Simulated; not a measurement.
Rg I, 111 electrons, occupied as [Rn] 5f14 6d9.5 7s1 7d0.5 (fractional occupations, a model configuration).

Calculated with a radial shooting solver on a logarithmic mesh with Libxc functionals: Dirac Kohn-Sham, LDA (Slater exchange, Perdew-Zunger correlation), spin-unpolarised, spherical densities, point nucleus; open shells fill j = l - 1/2 first.

Energy parts (eV):
| part | energy |
|---|---|
| total | -1260526.21 |
| kinetic | 1822262.92 |
| electron-nucleus | -3514704.85 |
| Hartree | 450146.81 |
| exchange-correlation | -18231.08 |

Orbitals (lengths in bohr, moments of r in powers of bohr; <r^-3> diverges for s and p1/2; r(max) is where P^2 peaks):
orbital  occ.  eigenvalue (eV)     <r^-3>       <r^4>    r(max)    <1/r>
1s1/2       2        -188027.2          -   6.465e-08  0.005332    187.3
2s1/2       2        -38040.42          -   7.818e-06   0.03502    49.89
2p1/2       2        -36831.78          -   4.157e-06   0.02307    49.48
2p3/2       4        -26487.14      71490  0.00001223   0.03497    28.43
3s1/2       2        -10151.95          -   0.0002830    0.1009    17.38
3p1/2       2        -9617.719          -   0.0002313   0.09215    17.18
3p3/2       4        -7120.765      19340   0.0005035    0.1152    11.57
3d3/2       4        -6368.920       3504   0.0003033   0.08713    11.47
3d5/2       6        -5939.839       2350   0.0003692   0.09278    10.64
4s1/2       2        -2878.517          -    0.005346    0.2237    7.358
4p1/2       2        -2628.695          -    0.005211    0.2186    7.208
4p3/2       4        -1920.018       5638     0.01019    0.2611    5.297
4d3/2       4        -1555.921      998.3    0.009679    0.2470    5.132
4d5/2       6        -1441.121      645.2     0.01137    0.2579    4.833
4f5/2       6        -962.5516      175.1    0.009384    0.2109    4.620
4f7/2       8        -928.9115      158.8     0.01011    0.2155    4.509
5s1/2       2        -737.6167          -     0.07810    0.4463    3.386
5p1/2       2        -628.7751          -     0.08648    0.4518    3.257
5p3/2       4        -426.6862       1598      0.1691    0.5321    2.515
5d3/2       4        -275.3786      254.4      0.2269    0.5509    2.310
5d5/2       6        -246.8493      160.7      0.2699    0.5737    2.186
6s1/2       2        -130.7616          -       1.420    0.8902    1.485
6p1/2       2         -92.8422          -       1.961    0.9395    1.361
5f5/2       6         -69.5670      31.47      0.6335    0.6216    1.801
5f7/2       8         -63.7362      27.96      0.7039    0.6345    1.753
6p3/2       4         -52.3319      296.4       4.753     1.139    1.039
6d3/2       4         -12.1184      26.98       21.56     1.392   0.7547
7s1/2       1         -12.0324          -       73.94     2.120   0.5183
6d5/2     5.5          -9.2701      15.28       32.09     1.485   0.6899
7p1/2       0          -5.2613          -       226.1     2.572   0.4014
7p3/2       0          -2.6124      16.40       983.3     3.473   0.2841
7d3/2     0.5          -0.4468    0.03897      105900     14.28  0.07424
7d5/2       0          -0.4422    0.02924      109000     14.41  0.07315
6f5/2       0          -0.1084  0.0001910      379900     19.47  0.05091
6f7/2       0          -0.1084  0.0001909      379900     19.47  0.05091

The highest occupied level is 7d3/2 at -0.447 eV. The configuration is held as typed, so some empty levels lie below it. The density falls to 0.001 e/bohr^3 at r = 4.21 bohr. Summed over all electrons, <r^2> = 207.6 bohr^2, which gives a Langevin (diamagnetic) susceptibility term of -164 x 10^-6 cm^3/mol.

The run behind this needed 0.37 s on one thread (processor not recorded).
